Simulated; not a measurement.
The numbers below are computed, except where a source is named.
All-electron atom: the flerovium ion Fl0.625+ in [Ne] 3s1.375 3p6 3d10 4s2 4p6 4d10 4f14 5s2 5p6 5d10 5f14 6s2 6p6 6d10 7s2 7p2 (fractional occupations, a model configuration).

Code: a radial shooting solver on a logarithmic mesh with Libxc functionals. Model: Dirac Kohn-Sham, PBE, spin-unpolarised, spherical densities, point nucleus; open shells are shared between the two j in proportion to 2j + 1.

Energy parts (eV):
total: -1352496.95
kinetic: 2033137.02
electron-nucleus: -3840899.07
Hartree: 475077.67
exchange-correlation: -19812.56

Orbitals (lengths in bohr, moments of r in powers of bohr; r(90%) holds 90 % of the orbital's charge):
orbital      occ.  eigenvalue (eV)      <r^2>       <r^4>  r(90%)       <r>
1s1/2           2        -203137.3  0.0001293   5.369e-08  0.0180  0.009359
2s1/2           2        -41761.79   0.001834   6.350e-06  0.0625   0.03847
2p1/2           2        -40443.53   0.001180   3.325e-06  0.0527   0.02981
2p3/2           4        -28323.65   0.002333  0.00001080  0.0713   0.04368
3s1/2       1.375        -11277.34    0.01222   0.0002308   0.153    0.1025
3p1/2           2        -10704.06    0.01070   0.0001875   0.146   0.09490
3p3/2           4        -7751.170    0.01668   0.0004366   0.180    0.1195
3d3/2           4        -6973.253    0.01216   0.0002606   0.159    0.1017
3d5/2           6        -6484.576    0.01365   0.0003207   0.167    0.1083
4s1/2           2        -3269.178    0.05485    0.004310   0.316    0.2199
4p1/2           2        -3000.125    0.05334    0.004173   0.314    0.2158
4p3/2           4        -2149.348    0.07717    0.008596   0.375    0.2605
4d3/2           4        -1767.124    0.07278    0.008034   0.371    0.2513
4d5/2           6        -1633.347    0.07941    0.009509   0.387    0.2629
4f5/2           6        -1132.683    0.06710    0.007552   0.367    0.2413
4f7/2           8        -1092.564    0.06998    0.008169   0.374    0.2467
5s1/2           2        -873.7989     0.2103     0.06130   0.610    0.4333
5p1/2           2        -754.7709     0.2184     0.06705   0.625    0.4405
5p3/2           4        -507.0323     0.3117      0.1363   0.745    0.5269
5d3/2           4        -343.8594     0.3471      0.1754   0.796    0.5536
5d5/2           6        -309.3622     0.3789      0.2090   0.832    0.5785
6s1/2           2        -173.7417     0.8491       1.004    1.23    0.8732
6p1/2           2        -130.1215     0.9642       1.320    1.31    0.9288
5f5/2           6        -114.8555     0.4971      0.4022   0.981    0.6553
5f7/2           8        -107.1558     0.5206      0.4425    1.00    0.6706
6p3/2           4         -75.5206      1.483       3.168    1.64     1.151
6d3/2           4         -26.9978      2.377       9.079    2.13     1.443
6d5/2           6         -22.3483      2.734       12.24    2.29     1.545
7s1/2           2         -21.4851      4.883       35.61    3.00     2.086
7p1/2    0.666667         -11.8779      7.202       82.59    3.71     2.517
7p3/2     1.33333          -6.6369      13.59       299.5    5.15     3.450

The highest occupied level is 7p3/2 at -6.637 eV. Summed over all electrons, <r^2> = 83.58 bohr^2, which gives a Langevin (diamagnetic) susceptibility term of -66.2 x 10^-6 cm^3/mol.

The run behind this took 0.28 s of wall time on one thread (processor not recorded).
